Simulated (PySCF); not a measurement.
C5H15NSi, charge -1, doublet, geometry from GFN2-xTB (a state made from the parent by changing its charge; the spin is typed, not shown lowest). Base run: DF-HF/def2-SV(P) run with PySCF.

PySCF was given this input:
```python
from pyscf import gto, scf

mol = gto.Mole()
mol.atom = '''
    C     1.57728109   -0.97884587    0.86862673
    N     1.05933660    0.03831098    0.01085137
    C     1.88358693    0.20531294   -1.13954831
    Si   -0.72466261    0.17922970   -0.24839225
    C    -1.02441826   -1.82072731   -0.62550832
    C    -1.57245390    0.15116704    1.49286724
    C    -0.61199743    2.20495463   -0.28358420
    H     0.92164005   -1.10135491    1.72733376
    H     1.68023416   -1.96381810    0.37063770
    H     2.58239685   -0.70068828    1.23399359
    H     1.93586803   -0.70437511   -1.77323812
    H     1.48777384    1.01296506   -1.74941614
    H     2.91949801    0.45440604   -0.85114577
    H    -0.75699879   -2.45055323    0.22693042
    H    -2.06163978   -2.04831079   -0.87484671
    H    -0.41466588   -2.14857084   -1.46989035
    H    -0.94088575    0.58602052    2.26803415
    H    -1.84672348   -0.85193819    1.81482390
    H    -2.48918410    0.73777265    1.46880076
    H    -1.60791395    2.64194643   -0.20234817
    H    -0.17671458    2.58983354   -1.20646087
    H    -0.01475471    2.59810409    0.54120472
'''
mol.basis = 'def2-sv(p)'
mol.charge = -1
mol.spin = 1
mol.verbose = 4
mol.build()

mf = scf.UHF(mol)
mf = mf.density_fit(auxbasis='def2-universal-jkfit')
mf.kernel()
mf.analyze()
```

The base run was repeated with changes; each row names its change, and settings that it needs were set with it.

| change | ΔE vs base (eV) | <S^2> | SCF cycles | outcome |
|---|---|---|---|---|
| base | 0.00 | 0.759 | 13 | converged |
| reference = restricted open-shell | 0.06 | 0.750 | 11 | converged |
| charge = -1; multiplicity = 6; reference = restricted open-shell | - | - | 50 | not converged |
| charge = -2; multiplicity = 1 | 7.78 | 0.000 | 12 | converged |
| charge = 1; multiplicity = 2 | 5.67 | 0.768 | 17 | converged |
| charge = -1; multiplicity = 6 | - | - | 50 | not converged |
| charge = -1; multiplicity = 4 | 5.46 | 3.778 | 23 | converged |
| charge = 0; multiplicity = 1 | -0.69 | 0.000 | 10 | converged |
| charge = 0; multiplicity = 3 | 1.82 | 2.027 | 16 | converged |

Open shells are given as the SCF converged; they aren't shown to be the lowest states, and a large step between rows can be another state.

All states are at the same geometry, so the differences are vertical. Another spin state of an ion may lie lower. Anions depend strongly on diffuse functions, and one that lies above the neutral species isn't bound at this level. A row whose <S^2> is well above S(S+1) is a mixture of spin states.
